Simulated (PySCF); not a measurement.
Compound: C₂H₁₀AsNSi.
Cartesian coordinates in Å at the PBE0-D3(BJ)/def2-SVP level; atoms count from 1:
```
atom  x, y, z in Å
C1    -1.9757   -0.8696    0.0210
C2    -1.6461    0.5708   -0.3267
As3    0.0354    0.9016   -1.3299
Si4    1.4863   -0.3551    0.0503
N5     3.0901    0.0361   -0.4694
H6    -2.9498   -0.9421    0.5329
H7    -1.2221   -1.3122    0.6915
H8    -2.0249   -1.5007   -0.8799
H9    -1.5680    1.1911    0.5812
H10   -2.4450    1.0201   -0.9380
H11   -0.1466   -0.2270   -2.3411
H12    1.1207    0.0207    1.4639
H13    1.3474   -1.8413   -0.0444
H14    3.3461    1.0050   -0.6215
H15    3.8829   -0.5061   -0.1451
```

Method: core-valence-separated Tamm–Dancoff BHandHLYP/aug-pcX-1 (pcseg-1 on H, def2-SVPD on Si, def2-SVPD on As) in PySCF, non-relativistic, gas phase, PBE0-D3(BJ)/def2-SVP geometry. The energies are unshifted.

The lowest roots of each edge with f over 0.003 (five at most, numbered afresh; weaker and dark ones are left out), with transition dipoles (au) in the frame of the coordinates:

```json
{"root": "1", "edge": "C", "E (eV)": "284.99", "f": "0.0365", "μx": "0.0600", "μy": "0.0116", "μz": "-0.0386"}
{"root": "2", "edge": "C", "E (eV)": "285.44", "f": "0.0105", "μx": "-0.0118", "μy": "-0.0349", "μz": "0.0122"}
{"root": "3", "edge": "C", "E (eV)": "285.92", "f": "0.0219", "μx": "-0.0404", "μy": "0.0345", "μz": "0.0172"}
{"root": "4", "edge": "C", "E (eV)": "286.04", "f": "0.0176", "μx": "0.0274", "μy": "-0.0284", "μz": "-0.0309"}
{"root": "5", "edge": "C", "E (eV)": "286.14", "f": "0.0221", "μx": "-0.0308", "μy": "-0.0028", "μz": "-0.0469"}
{"root": "6", "edge": "N", "E (eV)": "398.89", "f": "0.0057", "μx": "-0.0169", "μy": "-0.0083", "μz": "-0.0152"}
{"root": "7", "edge": "N", "E (eV)": "400.03", "f": "0.0326", "μx": "0.0144", "μy": "-0.0530", "μz": "0.0177"}
{"root": "8", "edge": "N", "E (eV)": "400.48", "f": "0.0284", "μx": "0.0440", "μy": "0.0008", "μz": "-0.0310"}
{"root": "9", "edge": "N", "E (eV)": "400.61", "f": "0.0121", "μx": "0.0195", "μy": "0.0125", "μz": "0.0264"}
{"root": "10", "edge": "N", "E (eV)": "400.83", "f": "0.0059", "μx": "0.0222", "μy": "0.0102", "μz": "-0.0018"}
```

Molecules are fixed in this frame and the field points along (0, 1, 1)/√2. What effective strengths 3 f cos²θ do the roots have (θ between field and μ)?

root 1 (C2): 0.008, root 2 (C1): 0.005, root 3 (C2): 0.028, root 4 (C1): 0.037, root 5 (C1): 0.026, root 6 (N5): 0.008, root 7 (N5): 0.018, root 8 (N5): 0.013, root 9 (N5): 0.022, root 10 (N5): 0.001. Root 4 is the strongest. Averaged over all orientations cos²θ is 1/3, which gives f back.

 Relativistic effects, spin–orbit coupling among them, are left out although an element past zinc is present.

One conformer stands for the species.

Time and hardware: the PySCF run behind this (15 atoms in its input) needed 15 s (wall time) on one thread (processor not recorded).
